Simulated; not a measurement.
All-electron atom: Gd in [Xe] 4f7 6s2 5f1 (not the ground configuration). Calculated with a radial shooting solver on a logarithmic mesh with Libxc functionals: Dirac Kohn-Sham, AM05, spin-unpolarised, spherical densities, finite nucleus; open shells fill j = l - 1/2 first; Fermi nuclear charge, rms radius 5.1569 fm.

Spin-orbit splittings of the eigenvalues, e(l+1/2) - e(l-1/2), with zeta = 2 splitting/(2l+1) and mean radii in bohr:

[
 {"shell": "2p", "occ.": "6", "splitting (eV)": "694.9", "zeta (eV)": "463.2", "<r> j=l-1/2": "0.07749", "<r> j=l+1/2": "0.08433"},
 {"shell": "3p", "occ.": "6", "splitting (eV)": "142.5", "zeta (eV)": "95.00", "<r> j=l-1/2": "0.2338", "<r> j=l+1/2": "0.2469"},
 {"shell": "3d", "occ.": "10", "splitting (eV)": "31.08", "zeta (eV)": "12.43", "<r> j=l-1/2": "0.2188", "<r> j=l+1/2": "0.2229"},
 {"shell": "4p", "occ.": "6", "splitting (eV)": "31.83", "zeta (eV)": "21.22", "<r> j=l-1/2": "0.5650", "<r> j=l+1/2": "0.5948"},
 {"shell": "4d", "occ.": "10", "splitting (eV)": "5.753", "zeta (eV)": "2.301", "<r> j=l-1/2": "0.6305", "<r> j=l+1/2": "0.6410"},
 {"shell": "4f", "occ.": "7", "splitting (eV)": "0.7572", "zeta (eV)": "0.2163", "<r> j=l-1/2": "0.8547", "<r> j=l+1/2": "0.8667"},
 {"shell": "5p", "occ.": "6", "splitting (eV)": "4.470", "zeta (eV)": "2.980", "<r> j=l-1/2": "1.483", "<r> j=l+1/2": "1.575"}
]

Empty levels of this run are not shown, since the potential may be unsettled where no density lies.

Time and hardware: the run behind this needed 0.51 s (wall time) on one thread (processor not recorded).
